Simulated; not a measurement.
Trend from Hf3+ to Rn3+: ionisation energy by Delta-SCF between NIST ground configurations, and size. Method: scalar-relativistic Kohn-Sham, SCAN, spin-polarised, spherical densities, finite nucleus; open shells are filled with parallel spins first (spin-orbit coupling, left out, can overturn this in heavy ions); meta-GGA in the generalised Kohn-Sham scheme; Fermi nuclear charge, rms radius of each element as measured or else 0.836 A^(1/3) + 0.57 fm; computed with a radial shooting solver on a logarithmic mesh with Libxc functionals.

| species | configuration | IE (eV) | NIST (eV) | kind | -e(HOMO) (eV) | outermost | <r> outermost (bohr) | r at 0.001 e/bohr^3 (bohr) |
|---|---|---|---|---|---|---|---|---|
| Hf3+ | [Xe] 4f14 5d1 | 32.790 | 33.37 | semi-emp. | 27.372 (5d) | 5d | 1.92 | 3.26 |
| Ta3+ | [Xe] 4f14 5d2 | 35.552 | 35 | theory | 29.827 (5d) | 5d | 1.83 | 3.37 |
| W3+ | [Xe] 4f14 5d3 | 38.161 | 38.2 | semi-emp. | 32.195 (5d) | 5d | 1.74 | 3.40 |
| Re3+ | [Xe] 4f14 5d4 | 40.714 | 39 | theory | 34.518 (5d) | 5d | 1.66 | 3.38 |
| Os3+ | [Xe] 4f14 5d5 | 43.242 | 41 | theory | 36.812 (5d) | 5d | 1.59 | 3.35 |
| Ir3+ | [Xe] 4f14 5d6 | 40.824 | 40 | theory | 34.712 (5d) | 5d | 1.55 | 3.34 |
| Pt3+ | [Xe] 4f14 5d7 | 43.807 | 43 | theory | 37.314 (5d) | 5d | 1.49 | 3.31 |
| Au3+ | [Xe] 4f14 5d8 | 46.558 | 45 | theory | 39.806 (5d) | 5d | 1.43 | 3.27 |
| Hg3+ | [Xe] 4f14 5d9 | 49.248 | 48.6 | exp. | 42.251 (5d) | 5d | 1.38 | 3.23 |
| Tl3+ | [Xe] 4f14 5d10 | 51.879 | 51.14 | exp. | 44.662 (5d) | 5d | 1.33 | 3.18 |
| Pb3+ | [Xe] 4f14 5d10 6s1 | 42.862 | 42.333 | exp. | 38.286 (6s) | 6s | 2.10 | 3.37 |
| Bi3+ | [Hg] | 44.990 | 45.4 | exp. | 40.393 (6s) | 6s | 2.01 | 3.45 |
| Po3+ | [Hg] 6p1 | 34.976 | 36 | theory | 30.588 (6p) | 6p | 2.35 | 3.67 |
| At3+ | [Hg] 6p2 | 38.043 | 39.650 | semi-emp. | 33.557 (6p) | 6p | 2.24 | 3.74 |
| Rn3+ | [Hg] 6p3 | 41.137 | 37 | theory | 36.274 (6p) | 6p | 2.14 | 3.75 |

Reference values: NIST Atomic Spectra Database (exp. = measured, semi-emp. = semi-empirical, theory = theoretical value adopted there). Open shells are spherical and high-spin; term and fine-structure splittings are not resolved. Spin-orbit splitting is averaged out at the scalar-relativistic level.

Time and hardware: 30 timed runs behind this took 0.22 to 0.37 s of wall time each (median 0.23 s), on one thread (processor not recorded).
